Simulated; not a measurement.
HKO, singlet, geometry from GFN2-xTB (such geometries of metal compounds can be far from the true shape).

Here is a job for the program.
Input:
```yaml
crystal:
  periodic: [false, false, false]
  atoms:
    - {symbol: K, position_ang: [-0.51599211, -0.25332463, -0.43505305]}
    - {symbol: O, position_ang: [1.04778559, 0.44431587, 0.88093051]}
    - {symbol: H, position_ang: [1.42156540, 1.25864102, 1.21856393]}
basis:
  gaussian:
    orbitals: pcseg-1.json
hamiltonian:
  xc: {name: SVWN5}
```
The basis file holds pcseg-1 in the JSON format of the Basis Set Exchange.

Task: Estimate the total energy that SVWN5/pcseg-1 returns for this input.

Result: -673.4220 Eh

Task: What is the computed number of basis functions (SVWN5/pcseg-1)?

Result: 43
